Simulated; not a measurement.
The numbers below are computed, except where a source is named.
Species: Db39+. Configuration: [Kr] 4d10 4f14 5s2 5p(1/2: 2, 3/2: 2) (not the ground configuration). Code: a radial shooting solver on a logarithmic mesh with Libxc functionals. Model: Dirac Kohn-Sham, PBE, spin-unpolarised, spherical densities, finite nucleus; Fermi nuclear charge, rms radius 5.96 fm (estimated from 0.836 A^(1/3) + 0.57 fm).

Normalised radial functions P(r) = r R(r) (large component), r in bohr:

r	4d3/2	4f7/2
0.001535	0.0009	0.0000
0.002254	0.0020	0.0000
0.003336	0.0047	0.0000
0.004936	0.0114	0.0001
0.007247	0.0272	0.0002
0.01073	0.0658	0.0010
0.01587	0.1547	0.0039
0.0233	0.3367	0.0149
0.03449	0.6683	0.0535
0.05063	1.0944	0.1678
0.07494	1.3135	0.4622
0.1109	0.7011	1.0312
0.1628	-0.8386	1.7224
0.241	-2.0779	2.0212
0.3566	-1.6519	1.4708
0.5236	-0.5452	0.5774
0.7748	-0.0559	0.0877
1.138	-0.0012	0.0035
1.684	0.0000	0.0000

4d3/2: eigenvalue -2517.5 eV, 1 radial node at r = 0.134 bohr, <r> = 0.281 bohr, 90 % of the charge inside 0.413 bohr. 4f7/2: eigenvalue -1976.8 eV, 0 radial nodes, <r> = 0.274 bohr, 90 % of the charge inside 0.415 bohr.

Run time: the calculation behind this took 0.15 s on one thread (processor not recorded).
